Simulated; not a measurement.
The gradient vanishes at this geometry of AlCl2 (point group D∞h).

```xyz
3

Al     0.0000     0.0000     0.0000
Cl     0.0000     0.0000     2.1673
Cl     0.0000     0.0000    -2.1673
```
Charge 0, spin multiplicity 2.

Q: Minimum or saddle, according to PBE/def2-TZVP, unrestricted?

A: Saddle of order 2, 208i, 208i cm⁻¹. Vibrational wavenumbers (cm⁻¹): 208i, 208i, 298, 526. The lowest imaginary mode moves mainly Al1. Stepping along it and relaxing lowers the energy by 14.3 kcal/mol: the bonds are kept, in a shape that is bent, 120° (that point against this one: Al–Cl 2.12 against 2.17 Å; sorted bond angles differing by up to 60°), and the point group is then C2v (minimum). At the final point <S²> = 0.75.
